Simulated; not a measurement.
`[F][In]([Cl])[SeH]` + `C1[SiH2][SiH2]1` → `[SeH][SiH]1C[SiH2]1` + `[F][InH][Cl]`  (formal exchange of groups at the Se–In bond)

Gas-phase electronic energies from the program, PBE0-D4/def2-TZVP geometries. CCSD(T)/CBS adds triple-zeta CCSD(T) − MP2 to the extrapolated MP2 energy (def2 sets, frozen cores). DFT in def2-TZVPP. B3LYP here is the variant with VWN-RPA as its local correlation; programs differ in this. Elements past krypton have def2 core potentials. For In, Se outer-core shells are correlated without core-valence functions, which leaves a few kJ/mol of doubt a bond. Scalar relativity is left out up to krypton. One conformer a species, not always the lowest.

`[F][In]([Cl])[SeH]`:

Z-matrix (Å, degrees):
```
In
F 1 1.938
Se 1 2.466 2 118.8
Cl 1 2.300 2 114.2 3 -180.0
H 3 1.471 1 89.7 2 -0.0
```

`C1[SiH2][SiH2]1`:

Cartesian coordinates in Å:
```
C 0.722 0.128 0.663
Si 0.154 -0.953 -0.790
Si -0.943 0.812 0.065
H 0.741 -0.336 1.647
H 1.599 0.751 0.503
H -0.228 -2.345 -0.459
H 0.953 -0.849 -2.033
H -0.909 2.144 -0.585
H -2.089 0.648 0.989
```

`[SeH][SiH]1C[SiH2]1`:

```xyz
10

Se    2.203   -1.455    0.534
Si    0.388   -0.139    0.864
C    -0.989   -0.214   -0.433
Si   -0.072    1.431   -0.672
H     1.520   -2.687    0.960
H    -0.065   -0.046    2.273
H    -2.012   -0.161   -0.065
H    -0.886   -0.954   -1.224
H     0.739    1.564   -1.904
H    -0.825    2.661   -0.332
```

`[F][InH][Cl]`:

```xyz
4

F    -1.599   -0.074   -0.979
In    0.144   -0.042   -0.130
Cl   -0.105    0.474    2.102
H     1.560   -0.359   -0.993
```

| level | ΔE (kJ/mol) | difference from CCSD(T)/CBS |
| --- | --- | --- |
| PBE-D4 | 32.9 | -6.3 |
| r2SCAN-D4 | 35.3 | -3.9 |
| PBE0-D4 | 33.8 | -5.4 |
| B3LYP-D4 | 38.1 | -1.1 |
| ωB97X-V | 35.3 | -3.9 |
| ωB97M-V | 34.4 | -4.8 |
| B2PLYP | 41.3 | 2.1 |
| PBE | 35.7 | -3.5 |
| r2SCAN | 36.0 | -3.2 |
| PBE0 | 36.2 | -3.0 |
| B3LYP | 42.7 | 3.5 |
| HF/def2-TZVPP | 47.9 | 8.7 |
| MP2/def2-TZVPP | 37.5 | -1.7 |
| SCS-MP2/def2-TZVPP | 39.1 | -0.1 |
| CCSD/def2-TZVPP | 39.1 | -0.1 |
| CCSD(T)/def2-TZVPP | 38.1 | -1.1 |
| HF/def2-QZVPP | 47.7 | 8.5 |
| MP2/def2-QZVPP | 38.1 | -1.1 |
| SCS-MP2/def2-QZVPP | 39.4 | 0.2 |
| HF/CBS(def2) | 47.7 | 8.5 |
| MP2/CBS(def2) | 38.6 | -0.6 |
| CCSD/CBS(def2) | 40.2 | 1.0 |
| CCSD(T)/CBS | 39.2 | 0 |

Largest T1 diagnostic among the species: 0.015.

In def2-TZVPP, CCSD(T) changes the Hartree–Fock value by −9.8 kJ/mol (the triples alone add −1.0 kJ/mol) and MP2 changes it by −10.4 kJ/mol. The D4 term adds −4.5 kJ/mol with B3LYP and −2.4 kJ/mol with PBE0; it sums over pairs of atoms, weighted by their polarisabilities, and B3LYP, whose exchange is more repulsive, gets the larger term.

CCSD(T)/CBS has its own doubt, a few kJ/mol and more with outer-core shells, so smaller differences from it don't rank the levels.

Wall-clock times of runs on species here (4 to 10 atoms): PBE-D4/def2-TZVPP single point (4 runs), 0.9 to 3 s each; r2SCAN-D4/def2-TZVPP single point (4 runs), 1.7 to 6.5 s each; B97M-V/def2-TZVPP single point (3 runs), 2.5 to 6.5 s each; wB97M-V/def2-TZVPP single point (4 runs), 3.3 to 15 s each; PBE0-D4/def2-TZVP relaxation (4 runs), 4.7 to 46 s each; PBE0-D4/def2-TZVP vibrational analysis (3 runs), 14 to 73 s each. They ran on 2 to 4 threads of AMD EPYC 7B13 or Arm Neoverse V1 (where recorded). Some hosts were shared with other jobs. The program was a development build.
